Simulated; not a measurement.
Problem. Ac55+, configuration [Ar] 3d10 4s2 4p4 (the NIST ground configuration). Calculated with a radial shooting solver on a logarithmic mesh with Libxc functionals: scalar-relativistic Kohn-Sham, LDA (Slater exchange, VWN5 correlation), spin-polarised, spherical densities, finite nucleus; open shells are filled with parallel spins first (spin-orbit coupling, left out, can overturn this in heavy ions); Fermi nuclear charge, rms radius 5.6697 fm. Some entries of the table are withheld. Estimate them.

| orbital | occ. | eigenvalue (eV) | <1/r> (bohr^-1) | <r^2> (bohr^2) |
|---|---|---|---|---|
| 1s up | 1 | -110009.1 | 115.6 | 0.0002876 |
| 1s down | 1 | -110006.1 | 115.6 | 0.0002876 |
| 2s up | 1 | -22812.45 | 27.26 | 0.004303 |
| 2s down | 1 | -22810.61 | 27.26 | 0.004303 |
| 2p up | 3 | -19671.09 | 23.18 | 0.003777 |
| 2p down | 3 | -19668.63 | 23.18 | 0.003777 |
| 3s up | 1 | -7856.785 | 10.24 | 0.02681 |
| 3s down | 1 | -7854.119 | 10.24 | 0.02680 |
| 3p up | 3 | -6968.684 | 9.090 | 0.02807 |
| 3p down | 3 | -6965.731 | 9.092 | 0.02806 |
| 3d up | 5 | -6187.315 | 8.467 | 0.02299 |
| 3d down | 5 | -6184.631 | 8.469 | 0.02297 |
| 4s up | 1 | -3787.134 | (1) | 0.1041 |
| 4s down | 1 | -3777.044 | (2) | 0.1041 |
| 4p up | 3 | -3454.531 | (3) | 0.1131 |
| 4p down | 1 | -3444.429 | (4) | 0.1132 |
| 4d up | 0 | -3144.084 | 4.265 | 0.1112 |
| 4d down | 0 | -3134.432 | 4.267 | 0.1112 |
| 5s up | 0 | -2219.331 | 2.950 | (5) |
| 5s down | 0 | -2214.424 | 2.943 | (6) |

Solution. 
(1) 4s up <1/r> (bohr^-1): 4.998
(2) 4s down <1/r> (bohr^-1): 5.000
(3) 4p up <1/r> (bohr^-1): 4.558
(4) 4p down <1/r> (bohr^-1): 4.558
(5) 5s up <r^2> (bohr^2): 0.2918
(6) 5s down <r^2> (bohr^2): 0.2927

Run time: the run behind this took 0.16 s (wall time) on one thread (processor not recorded).
